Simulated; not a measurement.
Reaction (ligand exchange at the Se–In bond): `[CH3][In]([CH3])[SeH]` + PH₃ → `P[SeH]` + `[CH3][InH][CH3]`

Computed with an electronic-structure code on PBE0-D4/def2-TZVP structures; ΔE is electronic, products minus reactants. CCSD(T)/CBS adds triple-zeta CCSD(T) − MP2 to the extrapolated MP2 energy (def2 sets, frozen cores). This one scheme is used for every species. Functionals use def2-TZVPP. B3LYP here is the variant with VWN-RPA as its local correlation; programs differ in this. def2 core potentials past Kr. For In, Se outer-core shells are correlated without core-valence functions, which leaves a few kJ/mol of doubt a bond. Scalar relativity is left out up to krypton. Each species was taken in one conformer, which may not be the lowest.

Question: Is it downhill or uphill in electronic energy at CCSD(T)/CBS, and by how much? (Best estimate.)

Answer: the program gave: Uphill: ΔE = +121.0 kJ/mol.

Question: What do these levels give: B3LYP-D4, ωB97X-V, PBE, BLYP, B3LYP, r2SCANh, r2SCAN0, CAM-B3LYP, RPA@PBE/def2-TZVPP, HF/def2-TZVPP, CCSD(T)/def2-TZVPP, MP2/CBS(def2)? (Best estimate.)

Answer: The calculation gave: B3LYP-D4 114.0, ωB97X-V 112.6, PBE 108.8, BLYP 111.5, B3LYP 113.4, r2SCANh 115.5, r2SCAN0 116.0, CAM-B3LYP 113.1, RPA@PBE/def2-TZVPP 115.5, HF/def2-TZVPP 120.8, CCSD(T)/def2-TZVPP 119.8, MP2/CBS(def2) 125.2 kJ/mol.

Largest T1 diagnostic among the species: 0.013.

From BLYP to BHLYP (50 % exact exchange), in def2-TZVPP and without D4, ΔE moves by +5.3 kJ/mol. At CCSD(T), def2-SVP lies +8.6 kJ/mol from the extrapolated value and def2-TZVPP −1.1 kJ/mol. Leaving LDA and LC-ωPBE aside and taking each functional with its dispersion term where it has one, the values, not all of them listed here, spread over 13.8 kJ/mol, from revPBE-D4 to BHLYP-D4.

Wall times of runs on species here (4 to 11 atoms): revPBE-D4/def2-TZVPP single point (4 runs), 0.55 to 2.4 s each; PBE-D4/def2-TZVPP single point (4 runs), 0.7 to 2.9 s each; CCSD(T)/def2-SVP single point (4 runs), 0.2 to 13 s each; B3LYP-D4/def2-TZVPP single point (4 runs), 0.85 to 6.5 s each; PBE0-D4/def2-TZVP relaxation (4 runs), 2.5 to 63 s each; PBE0-D4/def2-TZVP vibrational analysis (4 runs), 8.5 s to 3.2 min each. They ran on 2 to 4 threads of Arm Neoverse V2 or Intel Xeon Platinum 8259CL (where recorded). Some hosts were shared, and the program was a development build.
